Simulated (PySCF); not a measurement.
Compound: C₅H₅ClN (doublet state).
Atom-mapped SMILES: `[CH2:1]=[C:2]([C:3]#[N:4])[CH2:5][CH:6][Cl:7]` (hydrogens: H8, H9 on C1; H10, H11 on C5; H12 on C6)

Geometry (GFN2-xTB, Å), atoms numbered from 1 in this order:
```xyz
12
C5H5ClN angstrom
C     -0.9497    1.4023    0.3305
C     -0.6600    0.1125    0.1659
C     -1.5177   -0.7425   -0.5629
N     -2.2060   -1.4573   -1.1377
C      0.6292   -0.5297    0.6530
C      1.5482   -0.6190   -0.5043
Cl     2.3834    0.7678   -1.0008
H     -0.2993    2.0551    0.8874
H     -1.8420    1.8386   -0.0857
H      0.4260   -1.5318    1.0357
H      1.0567    0.0897    1.4428
H      1.4324   -1.3864   -1.2499
```

The hyperfine couplings belong to this conformer and change with its torsions.

Computed, not measured: UKS B3LYP, pcH-1 on C Cl H N, non-relativistic, mean-field spin-orbit, GIAO (PySCF). Geometry: GFN2-xTB, one conformer, isolated molecule. The geometry wasn't refined by DFT: couplings that depend on bond lengths, twists or pyramidal angles can differ widely from those at the functional's own minimum. The SCF solution wasn't tested for stability.

The largest Mulliken spin populations are on C6 (+0.91), Cl7 (+0.09) and C5 (-0.06). C6 is the only atom above +0.15. The angles at C6 add up to 356.0°, so it is nearly planar; its axial dipolar tensor and the negative coupling of its proton fit spin in a p orbital normal to that plane.

**Question.** How do the β-proton couplings of this frozen conformer go with θ, the angle between the C–H bond and the normal to the plane of the spin centre's three neighbours, both seen down the bond from centre to carbon?

**Answer.** 
```csv
β H,on,centre,θ (°),cos²θ,a (G)
H10,C5,C6,62,0.21,+8.95
H11,C5,C6,59,0.26,+11.09
```

Couplings in gauss use g_iso = 2.0060.

Timing: the PySCF run behind this (12 atoms in its input) took 1.7 min of wall time on one thread of Intel Xeon Platinum 8259CL, with a peak memory of 0.92 GiB. The host was shared, so the time is rough.
